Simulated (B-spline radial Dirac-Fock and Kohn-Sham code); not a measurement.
## 3p3/2 emission of Ac⁺

System: actinium as Ac⁺, [Rn] 7s2.

Method: independent-particle radiative and Coulomb Auger rates from relativistic LDA hole-state orbitals, with Dirac-Fock energies. Computed with a B-spline atomic structure program.

```
 line  multipole  energy (eV)  width (meV)  share (%)
M3-M4         E1        550.9        0.151      0.133
M3-M5         E1        701.4         2.97       2.62
M3-N1         E1       2646.5         17.1       15.1
M3-N2         E2       2801.4       0.0554     0.0489
M3-N3         E2       2992.6       0.0466     0.0411
M3-N4         E1       3241.8         8.40       7.40
M3-N5         E1       3277.2         63.6       56.1
M3-N6         E2       3606.0        0.141      0.124
M3-N7         E2       3614.6        0.835      0.736
M3-O1         E1       3643.9         4.22       3.72
M3-O4         E1       3838.3         1.69       1.49
M3-O5         E1       3844.5         13.1       11.5
M3-P1         E1       3882.0        0.870      0.767
M3-Q1         E1       3927.4        0.161      0.142
```

The listed lines hold 100.0 % of the radiative rate. The radiative width is 0.113 eV in the length form and 0.113 eV in the velocity form; the two differ because the transition energies are not eigenvalue differences of the potential that gave the orbitals.
